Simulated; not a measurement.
Program: an electronic-structure code.

input.yaml

```yaml
accuracy: low
crystal:
  lattice:
    - [6.42, 0.0, 0.0]
    - [3.21, 5.559883, 0.0]
    - [0.0, 0.0, 21.81956]
  atoms:
    - { symbol: Mg, position: [-0.1666667, 0.3333333, 0.0458304] }
    - { symbol: Mg, position: [0.3333333, 0.3333333, 0.0458304] }
    - { symbol: Mg, position: [-0.1666667, 0.8333333, 0.0458304] }
    - { symbol: Mg, position: [0.3333333, 0.8333333, 0.0458304] }
    - { symbol: Mg, position: [0.0, 0.0, 0.1652884] }
    - { symbol: Mg, position: [0.5, 0.0, 0.1652884] }
    - { symbol: Mg, position: [0.0, 0.5, 0.1652884] }
    - { symbol: Mg, position: [0.5, 0.5, 0.1652884] }
    - { symbol: Mg, position: [-0.1666667, 0.3333333, 0.2847463] }
    - { symbol: Mg, position: [0.3333333, 0.3333333, 0.2847463] }
    - { symbol: Mg, position: [-0.1666667, 0.8333333, 0.2847463] }
    - { symbol: Mg, position: [0.3333333, 0.8333333, 0.2847463] }
    - { symbol: Mg, position: [0.0, 0.0, 0.4042043] }
    - { symbol: Mg, position: [0.5, 0.0, 0.4042043] }
    - { symbol: Mg, position: [0.0, 0.5, 0.4042043] }
    - { symbol: Mg, position: [0.5, 0.5, 0.4042043] }
    - { symbol: O, position: [0.7481686, 0.7368344, 0.5654981] }
    - { symbol: O, position: [0.8878085, 0.5688426, 0.6113285] }
    - { symbol: H, position: [0.9995204, 0.4344492, 0.5884133] }
basis:
  ecutwfc: 420.0
kpoints:
  mp_grid: { grid: [2, 2, 1] }
hamiltonian:
  xc: pbe
scf:
  occupations: { method: fermi_dirac, width: 0.15 }
  lower_state_search: "off"
  max_iter: 100
md:
  timestep: 3.0
  n_steps: 25
  ensemble: langevin
  initial_velocities: zero
  seed: 187949
  initial_site_velocities:
    - { site: 16, velocity: [0.019035, 0.0, -0.022686] }
    - { site: 17, velocity: [0.019035, 0.0, -0.022686] }
    - { site: 18, velocity: [0.019035, 0.0, -0.022686] }
  constraints: [{ sites: [0, 1, 2, 3] }]
```

Run as:

```bash
$ dft run input.yaml --threads 2 --pin off --max-ram 5120MiB --backend cpu --events-out ev --progress --plain --runs-dir out
```

What happens when this is run?

The input was rejected before any iteration.

```
Error: YAML parse error: error: line 40 column 13: unknown variant `langevin`, expected one of nve, nve_milne, nvt_langevin, nvt_nose_hoover, npt_langevin
  --> <input>:40:13
   |
38 |   timestep: 3.0
39 |   n_steps: 25
40 |   ensemble: langevin
   |             ^ unknown variant `langevin`, expected one of nve, nve_milne, nvt_langevin, nvt_nose_hoover, npt_langevin
41 |   initial_velocities: zero
42 |   seed: 187949
```

Run time: the PBE dynamics run behind this (19 atoms in its input) lasted 0.03 s of wall time on 2 threads of Intel Xeon Platinum 8259CL (Skylake/Cascade Lake). The host was shared with other jobs. The program was a development build.
